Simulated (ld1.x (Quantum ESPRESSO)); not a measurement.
BLYP PAW dataset for Rb (Z = 37), fully relativistic all-electron reference.

ld1.x (Quantum ESPRESSO) 7.5 was run on this input:

```
&input
   title='Rb', zed=37., rel=2, dft='BLYP', iswitch=3,
   config='[Kr] 4d0.5 5s0.5 5p0', rel_dist='average',
   nld=5, rlderiv=5.05, eminld=-2.0, emaxld=5.0, deld=0.02
 /
 &inputp
   pseudotype=3, lpaw=.true., tm=.true., lloc=-1, rcloc=1.00,
   nlcc=.true., rcore=0.50,
   which_augfun='PSQ', rmatch_augfun=0.60,
   file_pseudopw='Rb.UPF', file_wfcaegen='ae.wfc', file_wfcncgen='nc.wfc', file_beta='beta', file_chi='chi', file_wfcusgen='us.wfc'
 /
6
5S  1  0   0.50   0.00  3.40  4.65  0.0
5S  1  0   0.00   3.15  3.40  4.65  0.0
5P  2  1   0.00   0.00  3.00  3.80  0.0
5P  2  1   0.00   0.35  3.00  3.80  0.0
4D  3  2   0.50   0.00  0.60  0.70  0.0
4D  3  2   0.00   1.10  0.60  0.70  0.0
 &test
   configts(1)='4d0.5 5s0.5 5p0'
 /
```

Command:

```bash
ld1.x < Rb.in > Rb.out
```

Resulting log (shortened: banner, matrices, multipoles, cross overlaps and the repeated all-electron block are left out):

```
[... start of the log left out ...]
      Computing core charge for nlcc:

       r > 0.50 : true rho core
       r < 0.50 : rho core = a sin(br)/r    a=  94.89  b=   4.60

      Integrated core pseudo-charge :  26.50

     Fully relativistic calculation: |psi|^2

     Wfc 5S LC norm =  0.99998606 SC norm =  0.00001329 missing  0.00000066
     Speed at rcutus      0.171 a.u.,  v/c =  0.001244,  (v/c)^2 =  0.00000155

     Wfc 5P LC norm =  0.99999390 SC norm =  0.00000603 missing  0.00000007
     Speed at rcutus      0.181 a.u.,  v/c =  0.001319,  (v/c)^2 =  0.00000174

     Wfc 5P LC norm =  0.99999413 SC norm =  0.00000479 missing  0.00000108
     Speed at rcutus      0.173 a.u.,  v/c =  0.001262,  (v/c)^2 =  0.00000159

     Wfc 4D LC norm =  0.99999382 SC norm =  0.00000590 missing  0.00000028
     Speed at rcutus      0.000 a.u.,  v/c =  0.000001,  (v/c)^2 =  0.00000000

     Wfc 4D LC norm =  0.99999409 SC norm =  0.00000470 missing  0.00000122
     Speed at rcutus      0.006 a.u.,  v/c =  0.000045,  (v/c)^2 =  0.00000000
      Wfc-us  5S rcutus= 4.660  Estimated cut-off energy=     5.76 Ry
      Wfc-us  5S rcutus= 4.660  Estimated cut-off energy=     3.82 Ry
      Wfc-us  5P rcutus= 3.816  Estimated cut-off energy=    11.51 Ry
      Wfc-us  5P rcutus= 3.816  Estimated cut-off energy=    11.48 Ry
      Wfc-us  5P rcutus= 3.816  Estimated cut-off energy=     5.20 Ry
      Wfc-us  5P rcutus= 3.816  Estimated cut-off energy=     5.15 Ry

 %%%%%%%%%%%%%%%%%%%%%%%%%%%%%%%%%%%%%%%%%%%%%%%%%%%%%%%%%%%%%%%%%%%%%%%%%%%%%%
     Error in routine find_q (1):
     problem finding q
 %%%%%%%%%%%%%%%%%%%%%%%%%%%%%%%%%%%%%%%%%%%%%%%%%%%%%%%%%%%%%%%%%%%%%%%%%%%%%%

     stopping ...
```

The run stopped because no Bessel wave vectors were found that match the logarithmic derivative at the chosen radius.

The run took about 0.17 s on one core of a shared server CPU.
